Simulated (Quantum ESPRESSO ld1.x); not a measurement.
Cf XCI, configuration [He] 2s2 2p4. Calculated with ld1.x of Quantum ESPRESSO 7.5: scalar-relativistic Kohn-Sham, revPBE, spin-unpolarised, spherical densities, point nucleus.

Unscreened Slater integrals over Kohn-Sham orbitals (hartree).

\begin{tabular}{lr}
integral & value \\ \hline
F0(2p,2p) & 18.979 \\
F2(2p,2p) & 8.9116 \\
F0(2p,2s) & 18.229 \\
G1(2p,2s) & 10.667 \\
F0(2p,1s) & 26.044 \\
G1(2p,1s) & 4.8814 \\
F0(2s,2s) & 17.833 \\
F0(2s,1s) & 25.662 \\
G0(2s,1s) & 2.8736 \\
F0(1s,1s) & 78.279 \\
\end{tabular}

Derived for the open shells (J is the average intra-shell exchange parameter used in DFT+U). 2p: J = F2/5 = 1.782 hartree.

Timing: the calculation behind this needed 0.61 s (wall time) on one thread of Intel Xeon at 2.6 GHz. The host was shared with other jobs, which can slow a run.
